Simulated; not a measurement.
Values are calculated unless marked as measured or tabulated.
Species: Cm. Configuration: [Rn] 5f7 6d1 7s2. Code: a radial shooting solver on a logarithmic mesh with Libxc functionals. Model: Dirac Kohn-Sham, relativistic LDA (MacDonald-Vosko exchange, VWN5 correlation), spin-unpolarised, spherical densities, finite nucleus; open shells are shared between the two j in proportion to 2j + 1; Fermi nuclear charge, rms radius 5.8153 fm.

Radial electron density D(r) = 4 pi r^2 rho(r):

r (bohr)   D(r) (e/bohr)
0.0007346          19.18
0.000869           23.86
0.001028           29.51
0.001216           36.29
0.001438           44.29
0.001702           53.62
0.002013           64.30
0.002381           76.25
0.002817           89.24
0.003332           102.9
0.003941           116.5
0.004662           129.3
0.005515           140.1
0.006524           147.9
0.007656           151.6
0.009057           151.1
0.01071            146.8
0.01267            140.2
0.01499            134.3
0.01774            132.8
0.02098            138.3
0.02482            151.5
0.02936            168.7
0.03473            183.0
0.04108            187.1
0.0486             178.2
0.05749            162.4
0.068              152.5
0.08044            158.2
0.09516            174.9
0.1126             183.8
0.1332             169.1
0.1575             138.4
0.1863             117.6
0.2204             121.8
0.2607             134.4
0.3084             127.4
0.3649             96.78
0.4316             64.62
0.5106             48.73
0.604              45.00
0.7145             40.75
0.8452             32.19
0.9998             23.42
1.183              17.24
1.399              12.86
1.642              9.184
1.942              5.818
2.297              3.418
2.718              2.047
3.215              1.341
3.803             0.9136
4.499             0.5776
5.322             0.3109
6.295             0.1355
7.447            0.04632
8.809            0.01218
10.42           0.002441
12.33          0.0003758

D(r) has 4 maxima, at r = 0.00816, 0.0398, 0.112, 0.271 bohr, and minima at 0.0170, 0.0697, 0.195 bohr, inside which lie 2.09, 10.82, 30.20 electrons.

Run time: the calculation behind this needed 0.27 s on one thread (processor not recorded).
